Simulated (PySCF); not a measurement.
Order these species by their calculated properties.

Each SMILES stands for a single optimised conformer of the isolated species, non-relativistic unless stated. Electronic properties by PySCF.

The conformers computed, where there is a choice (atom-mapped SMILES and torsion angles):
- `[F:1][C@@H:2]([SiH3:3])[C@@H:4]1[CH2:5][CH2:6][NH:7]1`: F1–C2–C4–C5 -67°
- `[CH2:1]=[N:2][SiH2:3][C@@H:4]([CH3:5])[CH2:6][F:7]`: C1–N2–Si3–C4 -122°, N2–Si3–C4–C5 75°, Si3–C4–C6–F7 -54°
- `[CH3:1][C:2](=[O:3])[C:4]#[C:5][Si@H:6]([SiH3:7])[PH2:8]`: H–P8–Si6–C5 59°, H–P8–Si6–C5 -33°
- `[CH2:1]=[C:2]([CH3:3])[Si@@H:4]([F:5])[NH:6][CH3:7]`: C1–C2–Si4–F5 132°, C2–Si4–N6–C7 57°
- `[CH2:1]=[CH:2][CH2:3][SiH2:4][SH:5]`: C1–C2–C3–Si4 -102°, C2–C3–Si4–S5 59°, H–S5–Si4–C3 -25°
- `[CH3:1][SiH2:2][N:3]1[CH2:4][CH:5]([F:6])[CH2:7]1`: C1–Si2–N3–C4 175°

The conformers of `S[Si@H]1C[SiH2][SiH2][SiH2]1` and `CN1C[C@H](F)C[SiH2]1` aren't listed.

**Question.** Rank by electronic spatial extent ⟨r²⟩ about the centre of nuclear charge, highest first (CAM-B3LYP/def2-SVPD at GFN2-xTB geometries).
A. `C[SiH2]N1CC(F)C1`
B. `C=C(C)[Si@@H](F)NC`
C. `CC(=O)C#C[Si@H]([SiH3])P`
D. `C=N[SiH2][C@@H](C)CF`
E. `C=CC[SiH2]S`
F. `C1N[C@H]([C@@H](F)[SiH3])C1`

**Answer.** C (2641 bohr²), A (1185 bohr²), D (1168 bohr²), B (1040 bohr²), F (985 bohr²), E (818 bohr²).

**Question.** Give the two extremes of that set in Å².

**Answer.** `C=CC[SiH2]S`: 229 Å²; `CC(=O)C#C[Si@H]([SiH3])P`: 740 Å².

**Question.** Rank by lowest singlet excitation, highest first (TDDFT CAM-B3LYP/def2-SVPD at GFN2-xTB geometries).
A. `S[Si@H]1C[SiH2][SiH2][SiH2]1`
B. `C=N[SiH2][C@@H](C)CF`
C. `C=C(C)[Si@@H](F)NC`
D. `F[C@@H]([SiH3])[C@@H]1CCN1`

**Answer.** D (6.12 eV), C (5.91 eV), A (5.60 eV), B (4.01 eV).

**Question.** By how much do the two ends of that ranking differ?

**Answer.** By 2.11 eV, between `F[C@@H]([SiH3])[C@@H]1CCN1` and `C=N[SiH2][C@@H](C)CF`.

**Question.** Rank by HOMO–LUMO gap, lowest first (CAM-B3LYP/def2-SVPD at GFN2-xTB geometries).
A. `C=N[SiH2][C@@H](C)CF`
B. `CC(=O)C#C[Si@H]([SiH3])P`
C. `C=C(C)[Si@@H](F)NC`
D. `C1CN[C@@H]1[C@H]([SiH3])F`
E. `C=CC[SiH2]S`
F. `F[C@H]1CN([SiH2]C1)C`

**Answer.** B (7.86 eV), A (8.69 eV), F (8.92 eV), C (9.13 eV), E (9.24 eV), D (9.41 eV).

**Question.** Rank by static isotropic polarisability, highest first (CAM-B3LYP/def2-SVPD at GFN2-xTB geometries).
A. `CC(=O)C#C[Si@H]([SiH3])P`
B. `S[Si@H]1C[SiH2][SiH2][SiH2]1`
C. `C=CC[SiH2]S`
D. `F[C@@H]([SiH3])[C@@H]1CCN1`

**Answer.** B (142.9 au), A (138.3 au), C (83.6 au), D (80.1 au).

**Question.** By how much do the two ends of that ranking differ?

**Answer.** By 62.8 au, between `S[Si@H]1C[SiH2][SiH2][SiH2]1` and `F[C@@H]([SiH3])[C@@H]1CCN1`.

**Question.** Rank by dipole moment, highest first (CAM-B3LYP/def2-SVPD at GFN2-xTB geometries).
A. `C=CC[SiH2]S`
B. `C=N[SiH2][C@@H](C)CF`
C. `[SiH2](N1CC(F)C1)C`
D. `F[C@@H]([SiH3])[C@@H]1CCN1`

**Answer.** D (2.51 D), A (2.02 D), B (1.75 D), C (1.43 D).

**Question.** By how much do the two ends of that ranking differ?

**Answer.** By 1.08 D, between `F[C@@H]([SiH3])[C@@H]1CCN1` and `C[SiH2]N1CC(F)C1`.

**Question.** Rank by HOMO energy, lowest first (CAM-B3LYP/def2-SVPD at GFN2-xTB geometries).
A. `CC(=O)C#C[Si@H]([SiH3])P`
B. `C=CC[SiH2]S`
C. `C[SiH2]N1CC(F)C1`
D. `F[C@@H]([SiH3])[C@@H]1CCN1`

**Answer.** A (-8.77 eV), B (-8.45 eV), D (-8.22 eV), C (-7.89 eV).

**Question.** Give the two extremes of that set in hartree.

**Answer.** `CC(=O)C#C[Si@H]([SiH3])P`: -0.322 Eh; `C[SiH2]N1CC(F)C1`: -0.290 Eh.

Timing: 8 timed runs behind this (TDDFT CAM-B3LYP/def2-SVPD; inputs of 13 to 17 atoms) needed 37 s to 2.3 min of wall time each (median 2 min), on one thread of various Arm Neoverse and Intel Xeon processors. The hosts were shared, so the times are rough.
